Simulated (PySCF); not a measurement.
Compound: C₇H₈O₂.
SMILES: `O(C=O)/C=C/C=C/C=C`

Jobs on this species (17 atoms, 66 electrons) with PySCF (density fitting). Hardware of each: one thread, Intel Xeon Platinum 8488C (x86_64) (shared host). Times come from a shared host and carry two figures at best. Peak memory is the resident size of the whole Python process, interpreter and libraries included.

```
                                                                 level and settings                                                                    work  basis functions  SCF cycles  wall time  peak memory
                                              LDA/STO-3G, energy threshold 1e-06 Eh  spin–spin couplings from 8 perturbed nuclei, spin–dipole term left out               53           ?          ?            ?
                             BHandHLYP/6-311G**, fitting basis def2-universal-jkfit                                 shieldings, charges and field gradients              210           ?          ?            ?
                                                                     PBE0/def2-SVPD       6 singlets by full TDDFT, 2 Tamm–Dancoff triplets, polarisability              250           ?          ?            ?
                                               OPBE/MINI, energy threshold 1e-07 Eh  spin–spin couplings from 8 perturbed nuclei, spin–dipole term left out               53          10      7.0 s     0.43 GiB
                                                                      PBE0/pcSseg-1                                 shieldings, charges and field gradients              193          15       37 s     0.86 GiB
PBE0/6-311G**, IEF-PCM water, damping 0.3 at the start, DIIS from the seventh cycle             12 singlets by TDA, 5 Tamm–Dancoff triplets, polarisability              210          16       49 s      1.1 GiB
                                wB97X-D/pcseg-1, IEF-PCM acetonitrile, grid level 4  spin–spin couplings from 8 perturbed nuclei, spin–dipole term left out              166          15       46 s     0.95 GiB
                                                                     HSE06/pcSseg-1                                                              shieldings              193          15       52 s      1.1 GiB
```

Problem. Fill in the missing figures.

Solution. 
- LDA/STO-3G, energy threshold 1e-06 Eh; spin–spin couplings from 8 perturbed nuclei, spin–dipole term left out: 5.0 s, 0.37 GiB, 10 SCF cycles
- BHandHLYP/6-311G**, fitting basis def2-universal-jkfit; shieldings, charges and field gradients: 38 s, 0.80 GiB, 11 SCF cycles
- PBE0/def2-SVPD; 6 singlets by full TDDFT, 2 Tamm–Dancoff triplets, polarisability: 51 s, 0.99 GiB, 15 SCF cycles

Problem. What do all jobs in the table cost together?

Solution. About 4.8 min; the longest takes about 18 % of that, and about 10 times as long as the shortest.

Note: wB97X-D ran without an empirical dispersion term, which enters the total energy and its gradient alone.
